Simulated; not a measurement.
The cerium ion Ce+, configuration [Xe] 4f1 5d2 (the NIST ground configuration). All-electron calculation, Dirac Kohn-Sham, B86b exchange with PBE correlation, spin-unpolarised, spherical densities, finite nucleus; open shells fill j = l - 1/2 first; Fermi nuclear charge, rms radius 4.8771 fm. Program: a radial shooting solver on a logarithmic mesh with Libxc functionals.

Radial electron density D(r) = 4 pi r^2 rho(r):

| r (bohr) | D(r) (e/bohr) |
|---|---|
| 0.004439 | 27.99 |
| 0.005168 | 33.88 |
| 0.005969 | 40.10 |
| 0.006949 | 47.16 |
| 0.008025 | 54.10 |
| 0.009342 | 61.28 |
| 0.01079 | 67.49 |
| 0.01256 | 72.84 |
| 0.01462 | 76.40 |
| 0.01689 | 77.73 |
| 0.01966 | 76.92 |
| 0.0227 | 74.47 |
| 0.02643 | 71.10 |
| 0.03052 | 68.61 |
| 0.03554 | 68.39 |
| 0.04104 | 71.61 |
| 0.04778 | 78.74 |
| 0.05562 | 88.06 |
| 0.06423 | 96.00 |
| 0.07478 | 99.90 |
| 0.08636 | 97.33 |
| 0.1005 | 88.90 |
| 0.1161 | 79.47 |
| 0.1352 | 73.63 |
| 0.1561 | 75.07 |
| 0.1817 | 81.75 |
| 0.2116 | 86.35 |
| 0.2443 | 81.88 |
| 0.2844 | 66.64 |
| 0.3285 | 48.34 |
| 0.3824 | 34.47 |
| 0.4417 | 31.02 |
| 0.5142 | 34.27 |
| 0.5938 | 36.62 |
| 0.6913 | 33.29 |
| 0.8048 | 25.13 |
| 0.9294 | 17.15 |
| 1.082 | 11.69 |
| 1.25 | 9.397 |
| 1.455 | 8.316 |
| 1.68 | 7.147 |
| 1.956 | 5.391 |
| 2.259 | 3.622 |
| 2.629 | 2.115 |
| 3.061 | 1.139 |
| 3.535 | 0.6123 |
| 4.116 | 0.3122 |
| 4.753 | 0.1583 |
| 5.533 | 0.07011 |
| 6.39 | 0.02806 |
| 7.439 | 0.008709 |
| 8.592 | 0.002274 |
| 10 | 0.0004122 |

D(r) has 4 maxima, at r = 0.0173, 0.0760, 0.213, 0.594 bohr, and minima at 0.0333, 0.141, 0.435 bohr, inside which lie 2.02, 11.18, 29.01 electrons.

Cost: the calculation behind this took 0.21 s of wall time on one thread (processor not recorded).
